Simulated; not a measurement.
C5HF7O2Zn, SMILES `[F][Zn-]1[O]C(C(F)(F)F)=CC(C(F)(F)F)=[O+]1`. Total charge 0; spin multiplicity 1.

```xyz
16

F    -4.011   -1.448   -1.035
Zn   -2.403   -0.867   -0.620
O    -1.172   -1.297    0.816
C    -0.041   -0.765    0.948
C     0.731   -1.290    2.172
F     0.031   -1.055    3.278
F     1.924   -0.714    2.304
F     0.913   -2.602    2.058
C     0.554    0.200    0.143
C    -0.080    0.722   -0.979
C     0.649    1.788   -1.816
F     1.852    2.081   -1.326
F    -0.071    2.905   -1.846
F     0.804    1.351   -3.063
O    -1.217    0.436   -1.432
H     1.539    0.556    0.398
```

**Question.** List the harmonic frequencies (cm⁻¹, unscaled) at PBE0-D4/def2-TZVP. (Estimate.)

**Answer.** The program gave: 16, 18, 56, 81, 94, 104, 110, 158, 169, 203, 255, 262, 267, 314, 359, 388, 497, 520, 529, 533, 601, 602, 664, 684, 762, 762, 801, 840, 861, 973, 1145, 1176, 1217, 1219, 1240, 1252, 1283, 1382, 1522, 1603, 1704, 3281.

**Question.** Is this a minimum?

**Answer.** Yes, all 42 modes are real.

**Question.** Give the ideal-gas thermochemistry at 298.15 K and 1 bar (rigid rotor, harmonic oscillator; point group C2v, symmetry number 2).

**Answer.** Zero-point energy 182.5 kJ/mol; H(298) − E = 223.5 kJ/mol; entropy 537.4 J/(mol·K), of which translation 179.6, rotation 133.8, vibration 224.0; G(298) − E = 63.3 kJ/mol. Modes under 100 cm⁻¹ are hindered rotations or soft bends, so the harmonic entropy is rough.

**Question.** Rotational constants (cm⁻¹)?

**Answer.** 0.01569, 0.01261, 0.007547.

Wall times of runs on this molecule (16 atoms): PBE0-D4/def2-TZVP relaxation, 77 s; PBE0-D4/def2-TZVP vibrational analysis, 2.5 min. They ran on one NVIDIA H100 GPU, with 11 threads (processor not recorded). The program was a development build.
